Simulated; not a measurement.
Reaction (hydrogenolysis of a C–N bond): `N/C(F)=C/[SiH3]` + H₂ → `F/C=C/[SiH3]` + NH₃

Isolated molecules relaxed with PBE0-D4/def2-TZVP; ΔE leaves out vibrations. CCSD(T)/CBS is the MP2 limit (def2-TZVPP, def2-QZVPP) plus CCSD(T) − MP2 in def2-TZVPP, frozen cores. This one scheme is used for every species. Double bonds are as drawn, so ΔE can hold a change between cis and trans. Functionals use def2-TZVPP. B3LYP here is the variant with VWN-RPA as its local correlation; programs differ in this. One conformer a species, not always the lowest.

`N/C(F)=C/[SiH3]`:

Z-matrix (Å, degrees):
```
Si
C 1 1.844
H 1 1.487 2 107.9
H 1 1.489 2 112.4 3 119.2
H 1 1.489 2 112.6 3 -119.4
C 2 1.334 1 123.5 3 179.7
H 2 1.084 1 120.0 3 0.5
F 6 1.340 2 120.1 1 2.1
N 6 1.364 2 130.1 1 -174.7
H 9 1.005 6 115.8 2 -15.9
H 9 1.007 6 115.6 2 -154.2
```

H₂:

Cartesian coordinates in Å:
```
H -0.282 -0.156 0.188
H 0.282 0.156 -0.188
```

`F/C=C/[SiH3]`:

Cartesian coordinates in Å:
```
F -2.353 -1.290 -0.520
C -1.345 -0.414 -0.465
C -0.235 -0.643 0.215
Si 1.133 0.604 0.259
H -1.566 0.479 -1.041
H -0.156 -1.588 0.746
H 1.404 1.042 1.654
H 2.389 0.031 -0.292
H 0.729 1.780 -0.556
```

NH₃:

Z-matrix (Å, degrees):
```
N
H 1 1.013
H 1 1.013 2 107.1
H 1 1.013 2 107.1 3 -114.5
```

CCSD(T)/CBS gives -11.6 kcal/mol.

Task: Another level gave -7.6 kcal/mol. Which?
A. B3LYP/def2-TZVPP
B. HF/def2-TZVPP
C. PBE-D4/def2-TZVPP
D. ωB97M-V/def2-TZVPP

Result: C. PBE-D4 -7.6, ωB97M-V -9.4, B3LYP -10.9, HF/def2-TZVPP -13.5 kcal/mol.

Largest T1 diagnostic among the species: 0.012.

In def2-TZVPP, CCSD(T) changes the Hartree–Fock value by +2.2 kcal/mol (the triples alone add +0.9 kcal/mol) and MP2 changes it by +3.8 kcal/mol. The D4 term adds +1.8 kcal/mol with B3LYP and +1.0 kcal/mol with PBE0; it sums over pairs of atoms, weighted by their polarisabilities, and B3LYP, whose exchange is more repulsive, gets the larger term.

CCSD(T)/CBS has its own doubt, a few kJ/mol and more with outer-core shells, so smaller differences from it don't rank the levels.

Wall-clock times of runs on species here (2 to 11 atoms): B97M-V/def2-TZVPP single point (3 runs), 0.15 to 9.5 s each on 2 threads; PBE-D4/def2-TZVPP single point (4 runs), 0.1 to 2.8 s each on 2 to 4 threads; CCSD(T)/def2-QZVPP single point (2 runs), 0.15 to 10 s each on 2 threads; PBE0-D4/def2-TZVP vibrational analysis (3 runs), 0.15 s to 2.1 min each on 2 threads; PBE0-D4/def2-TZVP relaxation (4 runs), 0.15 to 26 s each on 2 to 4 threads; CCSD(T)/def2-TZVPP single point (4 runs), 0.1 s to 2.6 min each on 2 to 4 threads. They ran on AMD EPYC 7R13 or Arm Neoverse V1 (where recorded). Some hosts were shared with other jobs. The program was a development build.
